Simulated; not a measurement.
Program: an electronic-structure code. Geometries: PBE0-D4/def2-TZVP. ΔE: electronic, gas phase. CCSD(T)/CBS is the MP2 limit (def2-TZVPP, def2-QZVPP) plus CCSD(T) − MP2 in def2-TZVPP, frozen cores. This one scheme is used for every species. Functionals use def2-TZVPP. B3LYP here is the variant with VWN-RPA as its local correlation; programs differ in this. Elements past krypton have def2 core potentials. For Te outer-core shells are correlated without core-valence functions, which leaves a few kJ/mol of doubt a bond. One conformer a species, not always the lowest.

Consider the formal exchange of groups at a Te–C bond: `CC(F)[TeH]` + `OBO` → `OB(O)[TeH]` + `CCF`.

```csv
level,ΔE (kJ/mol),difference from CCSD(T)/CBS
PBE-D4,-73.5,-0.5
r2SCAN-D4,-77.7,-4.7
PBE0-D4,-78.9,-5.9
B3LYP-D4,-70.7,2.3
ωB97X-V,-74.7,-1.7
ωB97M-V,-73.9,-0.9
B2PLYP,-73.7,-0.7
PBE,-74.6,-1.6
r2SCAN,-78.0,-5.0
PBE0,-79.9,-6.9
B3LYP,-72.5,0.5
HF/def2-TZVPP,-81.9,-8.9
MP2/def2-TZVPP,-76.7,-3.7
SCS-MP2/def2-TZVPP,-73.7,-0.7
CCSD/def2-TZVPP,-75.5,-2.5
CCSD(T)/def2-TZVPP,-74.1,-1.1
HF/def2-QZVPP,-81.6,-8.6
MP2/def2-QZVPP,-75.9,-2.9
SCS-MP2/def2-QZVPP,-73.3,-0.3
HF/CBS(def2),-81.5,-8.5
MP2/CBS(def2),-75.6,-2.6
CCSD/CBS(def2),-74.4,-1.4
CCSD(T)/CBS,-73.0,0
```

Largest T1 diagnostic among the species: 0.013.

In def2-TZVPP, CCSD(T) changes the Hartree–Fock value by +7.8 kJ/mol (the triples alone add +1.4 kJ/mol) and MP2 changes it by +5.2 kJ/mol. From PBE to PBE0 (25 % exact exchange), in def2-TZVPP and without D4, ΔE moves by −5.2 kJ/mol.

CCSD(T)/CBS has its own doubt, a few kJ/mol and more with outer-core shells, so smaller differences from it don't rank the levels.

Wall times of runs on species here (6 to 9 atoms): PBE-D4/def2-TZVPP single point (4 runs), 1.6 to 3 s each; B97M-V/def2-TZVPP single point (3 runs), 5.5 to 8.5 s each; MP2/def2-QZVPP single point (3 runs), 10 to 18 s each; PBE0-D4/def2-TZVP vibrational analysis (3 runs), 30 s to 2.1 min each. They ran on 2 to 4 threads of AMD EPYC 7R13 or virtual AMD Turin (where recorded). Some hosts were shared, so the times are rough. The program was a development build.
